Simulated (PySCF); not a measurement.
C$_{4}$H$_{10}$As (SMILES CC(C)(C)[AsH]), doublet, at a GFN2-xTB geometry; DF-CAMB3LYP/def2-SVP (PySCF).

Input for PySCF:
```python
from pyscf import gto, scf, dft

mol = gto.M(
    atom='''
C    -0.65911619    1.09436403    1.46604525
C    -0.60916152   -0.09829402    0.51516380
C    -0.38792113   -1.37923427    1.31475682
C    -1.92537686   -0.19577019   -0.25048770
As    0.88882619    0.14725814   -0.81441919
H    -1.47490778    0.98134445    2.18134341
H    -0.81725212    2.02143534    0.91361389
H     0.27335126    1.18144945    2.02371469
H    -0.34948175   -2.24514678    0.65266427
H    -1.19935885   -1.53196591    2.02762614
H     0.54863950   -1.32948309    1.87014285
H    -1.90795456   -1.04277883   -0.93747161
H    -2.10028033    0.71144447   -0.83018107
H    -2.76390177   -0.32954047    0.43357062
H     1.94933619    0.19732951    0.26794118
''',
    basis='def2-svp',
    spin=1,
    verbose=4,
)

mf = dft.UKS(mol)
mf.xc = 'camb3lyp'
mf = mf.density_fit(auxbasis='def2-universal-jkfit')
mf.kernel()
```

Question: Write the output that PySCF gives for this input, abridged.

Answer: 
```
PySCF version 2.14.0

[INPUT] verbose = 4
[INPUT] num. atoms = 15
[INPUT] num. electrons = 67
[INPUT] charge = 0
[INPUT] spin (= nelec alpha-beta = 2S) = 1
[INPUT] symmetry False subgroup None
[INPUT] Mole.unit = angstrom
[INPUT] Symbol           X                Y                Z      unit          X                Y                Z       unit  Magmom
[INPUT]  1 C     -0.659116190000   1.094364030000   1.466045250000 AA   -1.245549083367   2.068048297275   2.770424008720 Bohr   0.0
[INPUT]  2 C     -0.609161520000  -0.098294020000   0.515163800000 AA   -1.151148438424  -0.185748777483   0.973518491290 Bohr   0.0
[INPUT]  3 C     -0.387921130000  -1.379234270000   1.314756820000 AA   -0.733064693632  -2.606375031914   2.484530310204 Bohr   0.0
[INPUT]  4 C     -1.925376860000  -0.195770190000  -0.250487700000 AA   -3.638434951975  -0.369952042454  -0.473353150572 Bohr   0.0
[INPUT]  5 As     0.888826190000   0.147258140000  -0.814419190000 AA    1.679638071441   0.278277554213  -1.539029219690 Bohr   0.0
[INPUT]  6 H     -1.474907780000   0.981344450000   2.181343410000 AA   -2.787171763190   1.854472244362   4.122141628525 Bohr   0.0
[INPUT]  7 H     -0.817252120000   2.021435340000   0.913613890000 AA   -1.544382681520   3.819959171117   1.726480035699 Bohr   0.0
[INPUT]  8 H      0.273351260000   1.181449450000   2.023714690000 AA    0.516559017205   2.232615890518   3.824266518359 Bohr   0.0
[INPUT]  9 H     -0.349481750000  -2.245146780000   0.652664270000 AA   -0.660424793034  -4.242712523649   1.233356721589 Bohr   0.0
[INPUT] 10 H     -1.199358850000  -1.531965910000   2.027626140000 AA   -2.266459751573  -2.894996002070   3.831658087609 Bohr   0.0
[INPUT] 11 H      0.548639500000  -1.329483090000   1.870142850000 AA    1.036778396118  -2.512358927340   3.534057800314 Bohr   0.0
[INPUT] 12 H     -1.907954560000  -1.042778830000  -0.937471610000 AA   -3.605511576515  -1.970566397194  -1.771564592455 Bohr   0.0
[INPUT] 13 H     -2.100280330000   0.711444470000  -0.830181070000 AA   -3.968954608511   1.344435201136  -1.568814856098 Bohr   0.0
[INPUT] 14 H     -2.763901770000  -0.329540470000   0.433570620000 AA   -5.223017380501  -0.622741235260   0.819329727458 Bohr   0.0
[INPUT] 15 H      1.949336190000   0.197329510000   0.267941180000 AA    3.683711523803   0.372898730195   0.506335447693 Bohr   0.0

nuclear repulsion = 350.952626008144
number of shells = 66
number of NR pGTOs = 240
number of NR cGTOs = 138
basis = def2-svp
ecp = {}

******** <class 'pyscf.df.df_jk.DFUKS'> ********
method = DFUKS
initial guess = minao
damping factor = 0
level_shift factor = 0
DIIS = <class 'pyscf.scf.diis.CDIIS'>
diis_start_cycle = 1
diis_space = 8
diis_damp = 0
SCF conv_tol = 1e-09
SCF conv_tol_grad = None
SCF max_cycles = 50
direct_scf = False
number electrons alpha = 34  beta = 33
XC library pyscf.dft.libxc version 7.1.2
    S. Lehtola, C. Steigemann, M. J. T. Oliveira, and M. A. L. Marques,  SoftwareX 7, 1–5 (2018)
XC functionals = camb3lyp
    T. Yanai, D. P. Tew, and N. C. Handy,  Chem. Phys. Lett. 393, 51 (2004)
radial grids:
    Treutler-Ahlrichs [JCP 102, 346 (1995); DOI:10.1063/1.469408] (M4) radial grids

becke partition: Becke, JCP 88, 2547 (1988); DOI:10.1063/1.454033
pruning grids: <function nwchem_prune>
grids dens level: 3
symmetrized grids: False
atomic radii adjust function: <function treutler_atomic_radii_adjust>
small_rho_cutoff = 0
Set gradient conv threshold to 3.16228e-05
tot grids = 174976
******** <class 'pyscf.df.df.DF'> ********
auxbasis = def2-universal-jkfit
Create RSH-DF object <pyscf.df.df.DF object> for omega=0.33
******** <class 'pyscf.df.df.DF'> ********
auxbasis = auxmol.basis = def2-universal-jkfit
init E= -2393.46048041038

cycle= 1 E= -2393.89236336553  delta_E= -0.432  |g|= 0.22  |ddm|=  2.6
cycle= 2 E= -2393.90511463455  delta_E= -0.0128  |g|= 0.172  |ddm|= 0.366
cycle= 3 E= -2393.91751718905  delta_E= -0.0124  |g|= 0.0251  |ddm|= 0.169
cycle= 4 E= -2393.91781578246  delta_E= -0.000299  |g|= 0.015  |ddm|= 0.0485
cycle= 5 E= -2393.91794011359  delta_E= -0.000124  |g|= 0.0024  |ddm|= 0.0167
cycle= 6 E= -2393.91794493262  delta_E= -4.82e-06  |g|= 0.000752  |ddm|= 0.00465
cycle= 7 E= -2393.91794582145  delta_E= -8.89e-07  |g|= 0.000265  |ddm|= 0.00229
cycle= 8 E= -2393.91794594028  delta_E= -1.19e-07  |g|= 0.00013  |ddm|= 0.000685
cycle= 9 E= -2393.91794597459  delta_E= -3.43e-08  |g|= 5.53e-05  |ddm|= 0.000443
cycle= 10 E= -2393.91794598017  delta_E= -5.59e-09  |g|= 2.13e-05  |ddm|= 0.000202
cycle= 11 E= -2393.91794598116  delta_E= -9.85e-10  |g|= 4.43e-06  |ddm|= 0.000112
Extra cycle  E= -2393.9179459812  delta_E= -4e-11  |g|= 2.74e-06  |ddm|= 1.53e-05
converged SCF energy = -2393.9179459812  <S^2> = 0.75351537  2S+1 = 2.0035123
```
